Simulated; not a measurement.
Species: No55+. Configuration: [Kr] 4d10 4f1 (the NIST ground configuration). All-electron calculation, non-relativistic Kohn-Sham, LDA (Slater exchange, Perdew-Wang correlation), spin-unpolarised, spherical densities, point nucleus; relativity is left out, which matters for an element this heavy. Program: a radial shooting solver on a logarithmic mesh with Libxc functionals.

Normalised radial functions P(r) = r R(r), r in bohr:

r,3s,4s,4f
0.001287,0.3818,0.2191,0.0000
0.001831,0.5122,0.2940,0.0000
0.002624,0.6733,0.3863,0.0000
0.003761,0.8487,0.4867,0.0000
0.00539,1.0015,0.5737,0.0001
0.007726,1.0578,0.6043,0.0003
0.01107,0.9001,0.5101,0.0010
0.01587,0.3985,0.2162,0.0039
0.02257,-0.4522,-0.2774,0.0134
0.03235,-1.4114,-0.8171,0.0449
0.04637,-1.7259,-0.9348,0.1376
0.06646,-0.6050,-0.1679,0.3722
0.09526,1.6106,1.0878,0.8527
0.1365,2.9650,1.1826,1.5637
0.1957,2.1765,-0.6978,2.1255
0.2783,0.7281,-2.2123,1.9418
0.3989,0.0882,-1.4965,1.0264
0.5717,0.0028,-0.3286,0.2491
0.8195,0.0000,-0.0182,0.0196

3s: eigenvalue -8462.5 eV, 2 radial nodes at r = 0.0190, 0.0739 bohr, <r> = 0.151 bohr, 90 % of the charge inside 0.219 bohr. 4s: eigenvalue -3923.5 eV, 3 radial nodes at r = 0.0188, 0.0698, 0.175 bohr, <r> = 0.297 bohr, 90 % of the charge inside 0.419 bohr. 4f: eigenvalue -3175.8 eV, 0 radial nodes, <r> = 0.252 bohr, 90 % of the charge inside 0.373 bohr.

Time and hardware: the run behind this needed 0.07 s of wall time on one thread (processor not recorded).
